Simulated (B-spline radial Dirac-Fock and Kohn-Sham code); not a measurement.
**Compton profile of Cf⁶³⁺**

System: Cf⁶³⁺, configuration [Ar] 3d10 4s2 4p5.

Level of theory: the impulse approximation on Dirac-Fock orbitals of the configuration average with a finite nucleus; a radial atomic solver. pz is in atomic units of momentum; subshell profiles are per electron, for a selection of subshells; open shells are spread over both j values by their weights.

```tsv
pz	J total	J 3d3/2	J 3d5/2	J 4p1/2	J 4p3/2
0	1.134	0.0218	0.0226	0.0560	0.0604
0.53	1.131	0.0218	0.0226	0.0560	0.0604
0.74	1.129	0.0218	0.0226	0.0560	0.0604
1	1.124	0.0218	0.0226	0.0559	0.0604
1.5	1.112	0.0218	0.0226	0.0558	0.0602
2	1.096	0.0218	0.0226	0.0555	0.0598
2.8	1.059	0.0218	0.0226	0.0544	0.0582
4	0.9857	0.0218	0.0226	0.0506	0.0528
5.5	0.8740	0.0217	0.0225	0.0419	0.0412
7.7	0.7144	0.0215	0.0223	0.0250	0.0217
11	0.5514	0.0205	0.0211	0.00849	0.00761
15	0.4193	0.0175	0.0177	0.00543	0.00645
21	0.2552	0.0112	0.0108	0.00378	0.00300
29	0.1340	0.00472	0.00429	0.000835	0.000601
41	0.06067	0.00109	0.000900	0.000331	0.000470
58	0.02464	0.000151	0.000110	0.000239	0.000208
```

J(0) = 1.134. The 4p3/2 subshell gives the largest part, 18 %.

Mean momentum ⟨p⟩ by subshell (a.u.): 1s1/2 127, 2s1/2 44.9, 2p1/2 57.9, 2p3/2 44.6, 3s1/2 22.5, 3p1/2 26.6, 3p3/2 22.7, 3d3/2 27.1, 3d5/2 26.0, 4s1/2 13.8, 4p1/2 15.5, 4p3/2 14.0.

Values without a named source are computed, but for edge energies of neutral atoms, which are taken from tables.
